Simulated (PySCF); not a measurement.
# Np⁹⁰⁺: ionisation energy

Np⁹⁰⁺ [He] 2s1 [2s1/2^1, M_J = 1/2] → Np⁹¹⁺ 1s2, as a difference of total energies. Computed with PySCF 2.14 in an even-tempered Gaussian basis (16 s from 94 bohr⁻², ratio 2.4; 13 p from 120 bohr⁻², ratio 2.4; 5 d from 380 bohr⁻², ratio 2.6; 4 f from 560 bohr⁻², ratio 2.6), with the two-component X2C-1e Hamiltonian. Correlated levels: nothing frozen; the 20 highest virtual spinors dropped. "Screened" scales the spin-orbit matrix elements by Boettger's factors to mimic the two-electron term; Breit and QED terms are absent.

| method | ionisation energy (eV) |
| --- | --- |
| GHF (screened spin-orbit) | 33782.7 |
| GMP2 (screened spin-orbit) | 33783.0 |

For this ion Breit and QED terms and the two-electron picture change, all absent here, outweigh the correlation shift from GHF to GMP2.

For comparison: 33722.2 ± 0.7 eV (theoretical estimate listed by NIST; NIST Atomic Spectra Database, ionization energies).
